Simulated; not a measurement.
Pa XLVI, 46 electrons, occupied as [Kr] 4d10 (the NIST ground configuration). Method: Dirac Kohn-Sham, LDA (Slater exchange, Perdew-Wang correlation), spin-unpolarised, spherical densities, finite nucleus; Fermi nuclear charge, rms radius 5.6995 fm; computed with a radial shooting solver on a logarithmic mesh with Libxc functionals.

Radial electron density D(r) = 4 pi r^2 rho(r):

r (bohr),D(r) (e/bohr)
0.0005514,9.478
0.0007009,13.29
0.000891,18.47
0.001133,25.39
0.00144,34.45
0.001831,46.01
0.002327,60.23
0.002958,76.93
0.003761,95.24
0.004781,113.4
0.006078,128.9
0.007726,138.4
0.009822,139.7
0.01249,133.5
0.01587,125.2
0.02018,124.2
0.02545,136.9
0.03235,160.1
0.04113,175.8
0.05228,167.9
0.06646,147.4
0.08449,145.9
0.1074,163.2
0.1365,151.5
0.1736,99.54
0.2207,70.67
0.2805,80.27
0.3566,67.52
0.4533,28.69
0.5763,5.433
0.7326,0.3954
0.9314,0.008953

D(r) has 4 maxima, at r = 0.00899, 0.0431, 0.115, 0.294 bohr, and minima at 0.0183, 0.0761, 0.222 bohr, inside which lie 2.06, 11.05, 29.06 electrons.

The run behind this took 0.06 s (wall time) on one thread (processor not recorded).
